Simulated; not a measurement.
Geometry (Å), basis def2-TZVPD:
```xyz
3

Zn     0.08063     0.01543     0.04054
H     -1.05266    -1.14082    -0.57372
H     -1.36619     0.67789    -0.64243
```

Output of a run of the program:

```
WARN dft: RAYON_NUM_THREADS=1 ignored (pool sized by the plan → 1); use --threads N
Functional definition: PBE
integrals: 0.01 GiB planned
566 factors; their error is unknown
mean field: 0.17 GiB planned
mean field evaluation 1: about -48437.9378 eV, gradient 4.1e1 eV
mean field evaluation 2: about -48427.5752 eV, gradient 9.6e1 eV
mean field evaluation 4: about -48441.1622 eV, gradient 1.4e0 eV
mean field evaluation 8: about -48441.1452 eV, gradient 1.3e-2 eV
mean field -48441.14520080 eV, -1780.1792515418 hartree, gradient 6.9e-6 eV, S^2 2.006937; 0 other end points of the search recorded, 0 dependent functions left out
the calculation of the forces begins
reference -48441.14524737 eV, -1780.1792532532 hartree; 17, 15 occupied and 52, 54 virtual orbitals, 566 factors
Total energy: -48441.14524737 eV, -1780.1792532532 hartree
Atom 0 at     0.080628     0.015431     0.040538 Å, force    -0.169671    -0.032473    -0.085307 eV/Å
Atom 1 at    -1.052660    -1.140822    -0.573716 Å, force     0.073765     0.080452     0.040227 eV/Å
Atom 2 at    -1.366186     0.677890    -0.642432 Å, force     0.095905    -0.047979     0.045080 eV/Å
Dipole moment:     0.046556     0.008910     0.023407 e Å
```

Q: Write an input that produces this run.

A: One answer among several that fit: 
Input:
```yaml
crystal:
  periodic: [false, false, false]
  atoms:
    - {symbol: Zn, position_ang: [0.08062821, 0.01543107, 0.04053830]}
    - {symbol: H, position_ang: [-1.05266009, -1.14082203, -0.57371648]}
    - {symbol: H, position_ang: [-1.36618618, 0.67788989, -0.64243240]}
basis:
  gaussian:
    orbitals: def2-TZVPD
hamiltonian:
  xc: {name: PBE}
magnetization: {spin_polarized: true, initial_magnetization: 2}
output: {forces: true}
```
